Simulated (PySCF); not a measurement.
Gas-phase equilibrium of 1 mol SF6, 2 mol O2 at 1800 K and 0.00100 bar, among 22 species (S2O, SO2, SF6, O2, F2, O, S2, SF, SOF2, S6, F, FO, O3, SO, S8, SF2, S, SF3, F2O, SF4, SF5, SO3). Only gases are allowed; each row takes one source of thermochemistry for all species, and Cantera finds the minimum.

Method: PySCF energies plus ideal-gas RRHO corrections (1 bar). S°(298 K) at PBE0/def2-TZVP differs from the NASA 1993 table for SF4 (-5 J/mol/K); whether the harmonic model or the table's entry is off was not settled. † marks an energy on the PBE0/def2-TZVP geometry and frequencies; other levels use their own. CCSD(T) freezes the core. 6-31G* has spherical d functions here. Open shells (unrestricted) among the columns below: O2 (multiplicity 3), O (multiplicity 3, electronic degeneracy 9), SF (multiplicity 2, electronic degeneracy 4), F (multiplicity 2, electronic degeneracy 6), SO (multiplicity 3), S (multiplicity 3, electronic degeneracy 9); the rest are closed-shell singlets. Spin-orbit splitting is ignored; it lowers the true energy and changes the entropy of O, SF, F, S. B3LYP is the form with VWN-RPA correlation. CCSD(T) isn't extrapolated to the basis-set limit. The harmonic model lacks anharmonicity and excited electronic states, which grow with temperature; levels with a mode under 35 cm⁻¹ are left out. Warning, large T1 diagnostic: SO2 (CCSD(T)/def2-SVP†).

Molecules larger than those listed are left out. Table species left out: FO2, FS2F (FSSF), SO2F2, S2F2 (SSF2).

With B3LYP/6-31G* thermochemistry: F 0.70, O2 0.17, SF4 7.6e-7, SO 0.065, SO2 0.034, SOF2 0.015, F2 1.2e-5, SF6 <1e-12, O 0.0010, S 0.00063, SF 0.0045.

**Question.** How far does the composition move with the other sources (BLYP/def2-TZVP†, CCSD(T)/def2-SVP†, PBE0/def2-SVP†, LDA/def2-TZVP†)?

**Answer.** 
```
thermochemistry     x F  x O2    x SF4    x SO   x SO2  x SOF2    x F2   x SF6      x O      x S     x SF
-----------------  ----  ----  -------  ------  ------  ------  ------  ------  -------  -------  -------
B3LYP/6-31G*       0.70  0.17   7.6e-7   0.065   0.034   0.015  1.2e-5  <1e-12   0.0010  0.00063   0.0045
BLYP/def2-TZVP†    0.71  0.16   2.8e-6  0.0028   0.084   0.045  6.8e-5  <1e-12  0.00022   1.4e-6  0.00015
CCSD(T)/def2-SVP†  0.71  0.17  5.6e-12   0.087   0.020  2.2e-5  2.5e-7  <1e-12   0.0094   0.0090   0.0010
PBE0/def2-SVP†     0.70  0.18   8.3e-8   0.087   0.017  0.0038  2.3e-6  <1e-12  0.00071   0.0013   0.0052
LDA/def2-TZVP†     0.35  0.38    0.091  1.4e-9  7.8e-6   0.076   0.070   0.040   1.3e-6   <1e-12   1.3e-9
```
The most sensitive of these is SF6: it spans a factor of 10^10.6 over these rows; at this temperature one factor of ten is RT ln 10 = 34 kJ/mol.
